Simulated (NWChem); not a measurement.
```json
[
 {"": "A", "SMILES": "[O+]#[C-]->[AgH]", "formula": "CHAgO", "geometry optimised at": "PBE0/def2-SVP"},
 {"": "B", "SMILES": "[O+]#[C-]->[Ag][Cl]", "formula": "CAgClO", "geometry optimised at": "PBE0/def2-SVP"},
 {"": "C", "SMILES": "[O+]#[C-]->[Ag][F]", "formula": "CAgFO", "geometry optimised at": "PBE0/def2-SVP"},
 {"": "D", "SMILES": "[Ag]([Br])<-[C-]#[O+]", "formula": "CAgBrO", "geometry optimised at": "PBE0/def2-SVP"}
]
```

Question: Rank by lowest singlet excitation energy, lowest first, as NWChem gives it at PBE0/def2-SVPD, TDA; def2 core potentials past Kr.

Answer: A (3.16 eV), D (3.54 eV), B (3.91 eV), C (4.44 eV)
